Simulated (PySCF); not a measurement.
Mapped SMILES: `[CH3:1][O:2][Si@@H:3]([OH:4])[SeH:5]`. Each H is labelled by its parent atom.

Geometry: PBE0-D3(BJ)/def2-SVP; GIAO shifts from PySCF 2.14.0 with density-fitted response routines, gas phase, non-relativistic, averaged over equivalent atoms.

At mPW1PW91/pcSseg-2 (298 basis functions, 41 s wall time on 1 thread of an Arm Neoverse V1, shared host):
| atoms | δ (ppm) |
| --- | --- |
| C1 | 53.5 |
| O4 | 86.5 |
| O2 | 42.6 |
| Si3 | -12.6 |
| Se5 | -318.3 |
| H(Si3) | 5.58 |
| H(C1) | 3.55 |
| H(O4) | 2.14 |
| H(Se5) | 0.58 |

References, each an isolated molecule treated in the same way: ¹³C (σ = 183.53 ppm) and ²⁹Si (σ = 340.01 ppm) and ¹H (σ = 31.29 ppm) against TMS; H2O for ¹⁷O (σ = 327.10 ppm); ⁷⁷Se (σ = 1754.52 ppm) against Me2Se.

**Question.** Estimate the result of repeating the calculation with KT3/pcSseg-2.

**Answer.** 
```tsv
atoms	δ at KT3/pcSseg-2	change
C1	54.2	+0.7
O4	91.1	+4.6
O2	52.5	+9.9
Si3	-14.0	-1.4
Se5	-351.5	-33.2
H(Si3)	5.65	+0.07
H(C1)	3.65	+0.10
H(O4)	2.01	-0.13
H(Se5)	0.34	-0.24
```

Scale: ¹³C (σref 181.31), ²⁹Si (σref 358.24), ¹H (σref 31.35) against TMS; ¹⁷O (σref 323.80) vs H2O; ⁷⁷Se (σref 1700.49) against Me2Se (reference shieldings calculated alike).

The largest change is at Se5 (selenium bonded to Si, H). Cost: 298 basis functions, 53 s wall time on 1 thread of an Arm Neoverse V1, shared host.

Relativistic effects, spin–orbit coupling among them, are left out; they matter for Se and for the light atoms bonded to it. Experimental scales use liquid or dissolved standards, which lie at an offset from isolated H2O (liquid H2O: subtract about 36 ppm).
